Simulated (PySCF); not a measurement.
Predicted microwave data (PBE0/def2-SVPD in PySCF (dipole) on a GFN2-xTB geometry, gas phase) for one isomer of C5H12N2:

```
Rotational constants : A = 6969, B = 1148, C = 1042 MHz
Dipole components    : |μa| = 0.83 D, |μb| = 1.54 D, |μc| = 0.17 D
Inertial defect      : -28.03 u·Å²
κ                    : -0.96
```

Question: Which structure is it? (One computed conformer of each.)
A. `[CH3:1][CH2:2][NH:3][CH2:4]/[CH:5]=[N:6]/[CH3:7]` with C1–C2–N3–C4 179°, C2–N3–C4–C5 177°, N3–C4–C5–N6 139°
B. `[CH3:1]/[N:2]=[CH:3]\[C@@H:4]([CH3:5])[NH:6][CH3:7]` with N2–C3–C4–C5 88°, C3–C4–N6–C7 73°
C. `[CH3:1][CH2:2][N:3]([NH2:4])[CH:5]1[CH2:6][CH2:7]1` with C1–C2–N3–N4 163°, C2–N3–N4–H 78° and -163°, C2–N3–C5–C6 94°
D. `[CH3:1][N:2]1[CH2:3][CH2:4][CH2:5][N:6]1[CH3:7]` with C1–N2–C3–C4 96°, N2–C3–C4–C5 7°, C3–C4–C5–N6 13°, C4–C5–N6–C7 92°
E. `[CH3:1][CH2:2][NH:3][NH:4][CH:5]1[CH2:6][CH2:7]1` with C1–C2–N3–N4 68°, C2–N3–N4–C5 -159°, N3–N4–C5–C6 -88°
F. `[H]/[N:7]=[CH:6]/[CH2:5][CH2:4][N:2]([CH3:1])[CH3:3]` with C1–N2–C4–C5 68°, N2–C4–C5–C6 163°, C4–C5–C6–N7 125°

Answer: F. It is [H]/N=C/CCN(C)C, a near-prolate asymmetric top, point group C1. The candidates at the same level (rigid rotor, commonest isotopes):

```csv
SMILES,A (MHz),B (MHz),C (MHz),μa (D),μb (D),μc (D),Δ (u·Å²),point group,rotor
CCNC/C=N/C,12309,848.7,822.4,0.54,0.53,0.14,-21.97,C1,near-prolate asymmetric top
CCN(N)C1CC1,3529,2310,1525,1.07,0.31,1.07,-30.56,C1,asymmetric top
CN1CCCN1C,3331,2905,2171,0.07,1.35,0.03,-92.92,near C2,asymmetric top
[H]/N=C/CCN(C)C,6969,1148,1042,0.83,1.54,0.17,-28.03,C1,near-prolate asymmetric top
C/N=C\[C@@H](C)NC,3830,1718,1368,1.20,1.05,2.13,-56.54,C1,asymmetric top
CCNNC1CC1,7556,1229,1143,0.47,1.11,1.01,-36.03,C1,near-prolate asymmetric top
```

`CCNC/C=N/C` has A 77 % too high; `CN1CCCN1C` has B 153 % too high; `CCNNC1CC1` has C 10 % too high; `CCN(N)C1CC1` has B 101 % too high; `C/N=C\[C@@H](C)NC` has B 50 % too high. No structure here is proved a minimum.

Cost: 6 timed runs behind this (TDDFT PBE0/def2-SVPD; inputs of 19 atoms) needed 29 to 96 s of wall time each (median 49 s), on one thread of various Arm Neoverse and Intel Xeon processors (where recorded). Some hosts were shared, so the times are rough.
